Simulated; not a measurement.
The same path of BH4NSSi (8 atoms, charge 0, multiplicity 1) was run twice with different band settings. Lost on the way: B1–H5. Made: N2–H5.

The calculation used RKS PBE-D4/def2-SVP.

Relaxed end points:

```xyz
8
Properties=species:S:1:pos:R:3
B -0.164 1.541 -1.547
N 0.131 0.771 -0.588
Si 0.515 -0.310 0.703
S -0.439 -2.235 0.491
H -0.440 2.267 -2.448
H 0.113 0.341 1.995
H 1.980 -0.628 0.700
H -1.695 -1.747 0.695
```

```xyz
8
Properties=species:S:1:pos:R:3
B -0.642 0.528 -2.025
N 0.007 0.916 -0.857
Si 0.493 -0.100 0.533
S -0.425 -2.032 0.393
H 0.180 1.933 -0.794
H 0.116 0.666 1.768
H 1.967 -0.367 0.519
H -1.697 -1.545 0.463
```

Common settings: movable images 7; climbing image yes; spring 5.0 eV/Å²; optimiser quadratic models (default); force threshold 0.05 eV/Å; iteration limit 60; end points relaxed.

| run | start path |
| --- | --- |
| 1 | through a guess of the saddle point |
| 2 | straight line |

Task: What does each run give, and how far can it be trusted?

Result: Run 1: converged after 15 iterations, highest image 3.010 eV above the first end. Neighbouring images differ by up to 1.4 eV, so the band resolves the path poorly. A vibrational analysis at the climbing image gives one clearly imaginary mode, 1334i cm⁻¹: a first-order saddle point.
Run 2: converged after 16 iterations, highest image 3.011 eV above the first end. Another band between the same ends (7 images) ends at a top of the same energy, where a vibrational analysis finds 1 clearly imaginary mode.
The orbitals stay closed-shell, which can raise the energy where a bond breaks towards radicals; this wasn't checked here.

Wall-clock times: PBE-D4/def2-SVP relaxation (2 runs, 8 atoms), 14 to 28 s each; PBE-D4/def2-SVP vibrational analysis, 36 s; PBE-D4/def2-SVP path search (2 runs, 8 atoms), 2.3 to 2.4 min each. They ran on 2 threads of Intel Xeon Platinum 8488C (Sapphire Rapids). The times give a sense of scale, and aren't a controlled comparison. The hosts were shared, so the times are rough. The program was a development build.
